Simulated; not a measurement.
Lr, 103 electrons, occupied as [Rn] 5f14 7s2 7p1. Calculated with a radial shooting solver on a logarithmic mesh with Libxc functionals: scalar-relativistic Kohn-Sham, LDA (Slater exchange, Perdew-Wang correlation), spin-polarised, spherical densities, finite nucleus; open shells are filled with parallel spins first (spin-orbit coupling, left out, can overturn this in heavy ions); Fermi nuclear charge, rms radius 5.95 fm (estimated from 0.836 A^(1/3) + 0.57 fm).

Normalised radial functions P(r) = r R(r), r in bohr:

r	7s up	7s down	7p up
0.0005778	0.0230	0.0234	0.0004
0.0008021	0.0278	0.0283	0.0006
0.001122	0.0332	0.0338	0.0010
0.001571	0.0390	0.0396	0.0017
0.00218	0.0442	0.0450	0.0029
0.003051	0.0481	0.0489	0.0048
0.00427	0.0487	0.0496	0.0078
0.005927	0.0438	0.0445	0.0123
0.008294	0.0300	0.0306	0.0191
0.01151	0.0063	0.0064	0.0279
0.01611	-0.0270	-0.0275	0.0378
0.02255	-0.0595	-0.0605	0.0447
0.0313	-0.0706	-0.0718	0.0409
0.0438	-0.0375	-0.0382	0.0177
0.0608	0.0371	0.0377	-0.0234
0.08508	0.0978	0.0995	-0.0589
0.119	0.0502	0.0511	-0.0414
0.1653	-0.0872	-0.0888	0.0352
0.2313	-0.1208	-0.1229	0.0842
0.3236	0.0681	0.0693	0.0029
0.4492	0.1886	0.1919	-0.1129
0.6286	-0.0315	-0.0322	-0.0631
0.8727	-0.2869	-0.2919	0.1221
1.221	-0.1601	-0.1622	0.2040
1.709	0.2668	0.2725	0.0560
2.372	0.5862	0.5945	-0.2115
3.319	0.5937	0.5936	-0.4354
4.645	0.3671	0.3597	-0.4838
6.448	0.1401	0.1360	-0.3565
9.023	0.0280	0.0277	-0.1673
12.53	0.0026	0.0027	-0.0474
17.53	0.0001	0.0001	-0.0067

7s up: eigenvalue -6.885 eV, 6 radial nodes at r = 0.0123, 0.0523, 0.135, 0.293, 0.609, 1.40 bohr, <r> = 3.31 bohr, 90 % of the charge inside 4.87 bohr. 7s down: eigenvalue -6.584 eV, 6 radial nodes at r = 0.0123, 0.0523, 0.135, 0.293, 0.609, 1.40 bohr, <r> = 3.28 bohr, 90 % of the charge inside 4.82 bohr. 7p up: eigenvalue -2.145 eV, 5 radial nodes at r = 0.0510, 0.144, 0.326, 0.708, 1.84 bohr, <r> = 5.12 bohr, 90 % of the charge inside 7.67 bohr.

Cost: the calculation behind this took 2.7 s of wall time on one thread (processor not recorded).
